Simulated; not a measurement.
Results of a calculation; reference values are marked as such.
Species: Ho14+. Configuration: [Ar] 3d10 4s2 4p5 4d10 4f6 5s2 (not the ground configuration).

Level of theory: scalar-relativistic Kohn-Sham, PBE, spin-polarised, spherical densities, finite nucleus; open shells are filled with parallel spins first (spin-orbit coupling, left out, can overturn this in heavy ions); Fermi nuclear charge, rms radius 5.2022 fm (a radial shooting solver on a logarithmic mesh with Libxc functionals).

Energy parts (eV):
| part | energy |
|---|---|
| total | -341270.73 |
| kinetic | 369175.19 |
| electron-nucleus | -819662.31 |
| Hartree | 116258.92 |
| exchange-correlation | -7042.54 |

Orbitals (lengths in bohr, moments of r in powers of bohr; r(max) is where P^2 peaks):
orbital  occ.  eigenvalue (eV)      <r^4>   r(max)  <1/r>      <r>
1s up       1        -55809.48  9.254e-07  0.01312  76.04  0.02074
1s down     1        -55808.89  9.254e-07  0.01312  76.04  0.02074
2s up       1        -9599.694  0.0001447  0.07461  17.69  0.08810
2s down     1        -9599.278  0.0001446  0.07462  17.69  0.08809
2p up       3        -8542.071  0.0001095  0.06060  16.38  0.07806
2p down     3        -8541.489  0.0001094  0.06060  16.38  0.07806
3s up       1        -2391.448   0.005488   0.2112  6.517   0.2298
3s down     1        -2387.221   0.005462   0.2111  6.525   0.2296
3p up       3        -2068.047   0.005779   0.2077  6.099   0.2288
3p down     3        -2063.769   0.005745   0.2076  6.107   0.2285
3d up       5        -1657.168   0.004549   0.1696  5.782   0.2078
3d down     5        -1653.786   0.004510   0.1695  5.790   0.2075
4s up       1        -716.8700     0.1230   0.4803  2.803   0.5099
4s down     1        -707.6520     0.1238   0.4804  2.798   0.5106
4p up       3        -608.0397     0.1554   0.5001  2.588   0.5361
4p down     2        -599.0749     0.1570   0.5003  2.581   0.5372
4d up       5        -460.7171     0.2103   0.5123  2.331   0.5661
4d down     5        -452.0593     0.2145   0.5128  2.322   0.5683
4f up       6        -296.2692     0.3326   0.4803  1.987   0.6044
4f down     0        -287.7958     0.3531   0.4822  1.972   0.6110
5s up       1        -296.4220      1.999    1.006  1.311    1.043
5s down     1        -292.3430      2.067    1.013  1.297    1.052

The highest occupied level is 5s down at -292.34 eV. The electron density at the nucleus is 8.481e+05 e/bohr^3 (large components only). The spin density at the nucleus is -0.75 e/bohr^3 (1s -5.02, 2s -0.56, 3s -24.83, 4s 11.84, 5s 17.81). Spin moment in Bohr magnetons: 7. Summed over all electrons, <r^2> = 11.99 bohr^2, which gives a Langevin (diamagnetic) susceptibility term of -9.5 x 10^-6 cm^3/mol. The density falls to 0.001 e/bohr^3 at r = 2.05 bohr.

Run time: the run behind this needed 0.17 s (wall time) on one thread (processor not recorded).
